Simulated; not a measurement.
Reaction (redistribution): `[SiH3][SiH2][SeH]` + `CBO[SiH](N)F` → `N[SiH](F)[SeH]` + `CBO[SiH2][SiH3]`

Calculated with an electronic-structure code (gas phase, PBE0-D4/def2-TZVP geometries, no zero-point term in ΔE). CBS: MP2 limit from def2 TZ/QZ plus the TZ coupled-cluster correction, frozen cores. DFT in def2-TZVPP. For Se outer-core shells are correlated without core-valence functions, which leaves a few kJ/mol of doubt a bond. Scalar relativity is left out up to krypton. One conformer a species, not always the lowest.

```json
{"species": "`[SiH3][SiH2][SeH]`", "B2PLYP energy (Eh)": "-2983.55091"}
{"species": "`CBO[SiH](N)F`", "B2PLYP energy (Eh)": "-586.50193"}
{"species": "`N[SiH](F)[SeH]`", "B2PLYP energy (Eh)": "-2847.66640"}
{"species": "`CBO[SiH2][SiH3]`", "B2PLYP energy (Eh)": "-722.37139"}
```

(1) Work out ΔE.

Largest T1 diagnostic among the species: 0.013.

## Answers

(1) ΔE = (-2847.66640) + (-722.37139) − (-2983.55091) − (-586.50193) = 0.01505 Eh = +9.4 kcal/mol. CCSD(T)/CBS gives +9.2 kcal/mol.

The D4 term adds −1.0 kcal/mol with B3LYP and −0.5 kcal/mol with PBE0; it sums over pairs of atoms, weighted by their polarisabilities, and B3LYP, whose exchange is more repulsive, gets the larger term. In def2-TZVPP, CCSD(T) changes the Hartree–Fock value by −1.2 kcal/mol (the triples alone add −0.2 kcal/mol) and MP2 changes it by −1.3 kcal/mol.

B3LYP here is the variant with VWN-RPA as its local correlation; programs differ in this.

Wall-clock times of runs on species here (8 to 14 atoms): PBE0-D4/def2-TZVPP single point (4 runs), 2.2 to 5.5 s each on 2 to 4 threads, plus one NVIDIA H100 GPU for one of the runs; PBE0-D4/def2-TZVP vibrational analysis (3 runs), 99 s to 4.1 min each on 2 to 4 threads. They ran on AMD EPYC 7R13 or Arm Neoverse V1 (where recorded). Some hosts and some GPUs were shared, and the program was a development build.
